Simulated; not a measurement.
Values are calculated unless marked as measured or tabulated.
Rn46+, 40 electrons, occupied as [Kr] 4d4. Code: a radial shooting solver on a logarithmic mesh with Libxc functionals. Model: non-relativistic Kohn-Sham, PBE, spin-polarised, spherical densities, point nucleus; open shells are filled with parallel spins first (spin-orbit coupling, left out, can overturn this in heavy ions); relativity is left out, which matters for an element this heavy.

Unscreened Slater integrals over Kohn-Sham orbitals (cm^-1). They are taken over the spin-up orbitals. Empty in this configuration: 5s.

integral,value
"F0(4d,4d)",574420
"F2(4d,4d)",293580
"F4(4d,4d)",200500
"F0(4d,4p)",562320
"F2(4d,4p)",287710
"G1(4d,4p)",347330
"G3(4d,4p)",225520
"F0(4d,4s)",558350
"G2(4d,4s)",264290
"F0(4d,3d)",733120
"F2(4d,3d)",220790
"F4(4d,3d)",111560
"G0(4d,3d)",68534
"G2(4d,3d)",88669
"G4(4d,3d)",70452
"F0(4d,5s)",387040
"G2(4d,5s)",39498
"F0(4p,4p)",553030
"F2(4p,4p)",288840
"F0(4p,4s)",549350
"G1(4p,4s)",369170
"F0(4p,3d)",703230
"F2(4p,3d)",199210
"G1(4p,3d)",64132
"G3(4p,3d)",64745
"F0(4p,5s)",383880
"G1(4p,5s)",39407
"F0(4s,4s)",546150
"F0(4s,3d)",692280
"G2(4s,3d)",60572
"F0(4s,5s)",382700
"G0(4s,5s)",29105
"F0(3d,3d)",1321800
"F2(3d,3d)",681190
"F4(3d,3d)",440090
"F0(3d,5s)",437960
"G2(3d,5s)",21509
"F0(5s,5s)",322640

Derived for the open shells (J is the average intra-shell exchange parameter used in DFT+U). 4d: Racah B = F2/49 - 5 F4/441 = 3718 cm^-1, C = 35 F4/441 = 15910 cm^-1, C/B = 4.28, F4/F2 = 0.683, J = (F2 + F4)/14 = 35290 cm^-1.

Cost: the run behind this took 0.16 s (wall time) on one thread (processor not recorded).
